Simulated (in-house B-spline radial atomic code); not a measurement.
**B3LYP (VWN-RPA) excitations of U⁶⁺**

Method: B3LYP (VWN-RPA). Computed with an all-electron radial atomic-structure program (B-spline basis): linear response of the closed shell [Xe] 4f14 5d10 6s2 6p6 with the functional's adiabatic kernel; scalar-relativistic (spin-free one-electron X2C), finite nucleus, no spin-orbit coupling, no double excitations, S, P, D and F terms only; shells from n = 4 respond. Only terms of natural parity with L up to 3 were computed.

Spin-orbit coupling is strong here, so these LS terms don't match observed levels.

Command:
```bash
python run_td.py task.json out
```
Settings (radii: box in bohr, nucleus in fm):
```
Z                        92
electrons                86
configuration            [Xe] 4f14 5d10 6s2 6p6
hamiltonian              x2c
method                   b3lyp
box_radius               14.35
rms_radius               5.8571
intervals                69
```

Time taken, with all properties: 3.1 s on 1 thread of AMD EPYC 9R45 96-Core Processor (Zen 5) (shared host).

The lowest states, in the order of their Tamm-Dancoff energies; the method's threshold (minus the highest occupied level) is 87.71 eV. Labels give the largest channel, * marks a mixed state, and oscillator strengths are full-response dipole values. Semilocal kernels can invert the small singlet-triplet splittings of Rydberg terms. Energies in eV:

```csv
state,full response,Tamm-Dancoff,oscillator strength
6p → 5f 3D,?,?,-
6p → 5f 1D,16.992,17.251,-
6p → 6d 3P,28.522,28.577,-
6p → 6d 3F,28.864,28.944,-
6p → 6d 1F,30.59,30.62,-
6p → 6d 1P,35.09,35.78,3.39
6p → 7s 3P,36.31,36.32,-
6p → 7s 1P,37.33,37.60,3.87
6s → 5f 3F,42.83,42.87,-
6s → 5f 1F,?,?,-
6p → 7p 3S,45.08,45.10,-
6p → 7p 3D,45.53,45.54,-
6p → 7p 1D,45.91,45.92,-
6p → 7p 1S,47.85,48.02,-
6p → 6f 3D,53.91,53.92,-
6p → 6f 1D,54.63,54.64,-
```

Where does 6s → 5f 1F lie?

At 44.46 eV in full response, 44.50 eV in Tamm-Dancoff.

Where does 6p → 5f 3D lie?

At 13.882 eV in full response, 13.946 eV in Tamm-Dancoff.

How large is the singlet-triplet splitting of 6p → 5f (D terms) in Tamm-Dancoff?

3.3 eV, from the unrounded values.

What polarisabilities and dispersion coefficient does the method give?

Dipole 4.93 bohr³, quadrupole 15.75 bohr⁵, C6 29.45 hartree·bohr⁶ for two such species.
